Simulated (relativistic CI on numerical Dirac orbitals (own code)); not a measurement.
## Ac42+: q coefficients and field-shift factors

Calculated at this level of theory: Dirac-Coulomb-Breit CI, KLI orbitals optimised for each configuration, derivatives by finite differences, unscaled Slater integrals, QED left out (own radial code, finite nucleus).

CI space (outside the closed core [Ar] 3d10): 4s²4p⁶4d¹⁰4f, 4s²4p⁶4d⁹4f², 4s²4p⁶4d¹⁰5s, 4s²4p⁵4d¹⁰4f², 4s²4p⁶4d¹⁰5p, 4s4p⁶4d¹⁰4f², 4s²4p⁶4d¹⁰5d, 4s²4p⁶4d⁹4f5s. Levels of other configurations are missing.

With x = (α/α₀)² − 1 an excitation energy changes as ω = ω₀ + qx; K = 2q/ω₀ is the relative enhancement. Terms are leading LS components, so labels can repeat. The field-shift factor is F = δν/δ⟨r²⟩ for the transition from the lowest level.

Lowest level 4s²4p⁶4d¹⁰4f ²F°5/2.

```
              Level  ω₀ (cm⁻¹)  q (cm⁻¹)        K  F (GHz/fm²)
4s²4p⁶4d¹⁰4f ²F°7/2     100260     94290     1.88          8.1
 4s²4p⁶4d⁹4f² ⁴F3/2    2158789     23430   0.0217         68.4
 4s²4p⁶4d⁹4f² ⁴F5/2    2162062     16570   0.0153         68.5
 4s²4p⁶4d⁹4f² ⁴G7/2    2187294     18540   0.0169         69.1
4s²4p⁶4d⁹4f² ²K13/2    2207595      8749  0.00793           69
 4s²4p⁶4d⁹4f² ⁴H9/2    2219962     14330   0.0129           69
 4s²4p⁶4d⁹4f² ⁴G5/2    2225162     20440   0.0184           70
4s²4p⁶4d⁹4f² ⁴I11/2    2235332     11380   0.0102         69.4
 4s²4p⁶4d⁹4f² ⁴D3/2    2249471     29100   0.0259         70.6
 4s²4p⁶4d⁹4f² ⁴F7/2    2255027    102400   0.0908           76
 4s²4p⁶4d⁹4f² ⁴G7/2    2256731     22970   0.0204         70.6
 4s²4p⁶4d⁹4f² ⁴P1/2    2268479     29320   0.0258         69.6
 4s²4p⁶4d⁹4f² ⁴F9/2    2274594    102400     0.09         76.4
```

At this charge energies of transitions that change n are usually good to better than 1 %, and those within a shell (Δn = 0) to a few per cent.
